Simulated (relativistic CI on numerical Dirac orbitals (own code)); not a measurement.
Slater and spin-orbit integrals, Sg¹⁰⁰⁺

Calculated at this level of theory: Dirac-Coulomb-Breit CI, orbitals from a KLI potential per configuration, QED by a radiative potential, unscaled Slater integrals (own radial code, finite nucleus).

Slater integrals F^k, G^k are unscaled and averaged over j, outside the closed core 1s2; ζ comes from projecting the Hamiltonian with its Breit term on Σ l·s of the shell.

- 2s²2p²: F^2(2p,2p) = 2.1402e+06, ζ(2p) = 4.5055e+07 cm⁻¹; <r>(2p) = 0.04186, <r^2>(2p) = 0.002196 (bohr units).
- 2s2p³: F^2(2p,2p) = 2.1397e+06, G^1(2s,2p) = 2.4491e+06, ζ(2p) = 4.5047e+07 cm⁻¹; <r>(2s) = 0.04356, <r^2>(2s) = 0.002318, <r>(2p) = 0.04187, <r^2>(2p) = 0.002197 (bohr units).
- 2p⁴: F^2(2p,2p) = 2.1382e+06, ζ(2p) = 4.5041e+07 cm⁻¹; <r>(2p) = 0.0419, <r^2>(2p) = 0.0022 (bohr units).

Averages of the first 10 configurations, taken without configuration mixing, which lowers the lowest level and can move excited configurations by several eV; other configurations of the list can lie among them:

```csv
Configuration,Parity,States,Average energy above the lowest level (eV)
2s²2p²,even,15,11095.7
2s2p³,odd,40,17226.5
2p⁴,even,15,23462.6
2s²2p3s,odd,12,31562.2
2s²2p3p,even,36,33379.7
2s²2p3d,odd,60,34631.4
2p³3s,odd,40,43852.9
2p³3p,even,120,45644.1
2s2p²3s,even,60,37654.6
2p³3d,odd,200,46899.1
```

The calculation behind this took 1.3 s on one thread (processor not recorded).
